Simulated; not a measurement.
Consider the ligand exchange at a B–O bond: `BO[Si](O)(O)O` + ethanol → `BOCC` + orthosilicic acid.

Gas-phase electronic energies from the program, PBE0-D4/def2-TZVP geometries. CCSD(T)/CBS adds triple-zeta CCSD(T) − MP2 to the extrapolated MP2 energy (def2 sets, frozen cores). This one scheme is used for every species. DFT in def2-TZVPP. B3LYP here is the variant with VWN-RPA as its local correlation; programs differ in this. Each species was taken in one conformer, which may not be the lowest.

`BO[Si](O)(O)O`:

Z-matrix (Å, degrees):
```
Si
O 1 1.644
O 1 1.621 2 109.2
O 1 1.624 2 113.4 3 -115.6
O 1 1.632 2 103.5 3 121.9
B 2 1.346 1 132.2 3 149.9
H 3 0.958 1 117.3 2 38.8
H 4 0.958 1 117.4 2 -70.2
H 5 0.958 1 117.1 2 -171.5
H 6 1.205 2 120.3 1 -1.6
H 6 1.198 2 118.4 1 178.5
```

`CCO`:

Z-matrix (Å, degrees):
```
C
C 1 1.513
H 1 1.092 2 110.6
H 1 1.093 2 110.8 3 120.4
H 1 1.095 2 111.1 3 -120.1
O 2 1.413 1 112.9 3 56.8
H 2 1.099 1 110.2 3 -178.8
H 2 1.093 1 110.3 3 -60.9
H 6 0.961 2 108.2 1 58.8
```

`BOCC`:

Z-matrix (Å, degrees):
```
C
O 1 1.421
C 1 1.509 2 110.2
H 1 1.095 2 109.5 3 122.6
H 1 1.094 2 107.0 3 -120.3
B 2 1.339 1 122.3 3 -115.4
H 3 1.092 1 110.8 2 63.5
H 3 1.092 1 110.7 2 -56.7
H 3 1.093 1 110.1 2 -176.6
H 6 1.197 2 117.0 1 179.4
H 6 1.204 2 120.2 1 -0.6
```

`O[Si](O)(O)O`:

Cartesian coordinates in Å:
```
O -0.547 -0.957 -1.202
Si 0.000 0.000 0.000
O -0.007 1.522 -0.585
O 1.523 -0.292 0.504
O -0.969 -0.273 1.283
H -0.282 -0.722 -2.092
H 0.539 2.161 -0.125
H 1.640 -1.016 1.121
H -1.897 -0.423 1.096
```

```json
{"level": "B3LYP-D4", "ΔE (kJ/mol)": "-22.0"}
{"level": "CCSD(T)/def2-TZVPP", "ΔE (kJ/mol)": "-23.5"}
```

(1) What does CCSD(T)/CBS give? (Best estimate.)

Largest T1 diagnostic among the species: 0.013.

## Answers

(1) The program gave: -23.2 kJ/mol. The listed levels differ from it by 1.2, -0.3 kJ/mol.

Leaving LDA and LC-ωPBE aside and taking each functional with its dispersion term where it has one, the values, not all of them listed here, spread over 5.1 kJ/mol, from PBE-D4 to BHLYP-D4. LDA lies −4.7 kJ/mol from PBE without D4. From BLYP to BHLYP (50 % exact exchange), in def2-TZVPP and without D4, ΔE moves by +3.3 kJ/mol.

CCSD(T)/CBS has its own doubt, a few kJ/mol and more with outer-core shells, so smaller differences from it don't rank the levels.

Wall-clock times of runs on species here (9 to 11 atoms): PBE-D4/def2-TZVPP single point (4 runs), 1.7 to 4.8 s each on 2 to 4 threads; LC-wPBE/def2-TZVPP single point (3 runs), 1.6 to 4.5 s each on 2 to 4 threads; BHLYP-D4/def2-TZVPP single point (4 runs), 1.6 to 5.5 s each on 2 to 4 threads; B3LYP-D4/def2-TZVPP single point (4 runs), 2.5 to 8 s each on 2 to 4 threads; CCSD(T)/def2-TZVPP single point (4 runs), 10 s to 4.6 min each on 2 to 4 threads, plus one NVIDIA H100 GPU for one of the runs; PBE0-D4/def2-TZVP vibrational analysis (4 runs), 63 s to 4.1 min each on 2 to 4 threads. The processor was Arm Neoverse V1 (where recorded). Some hosts and some GPUs were shared, and the program was a development build.
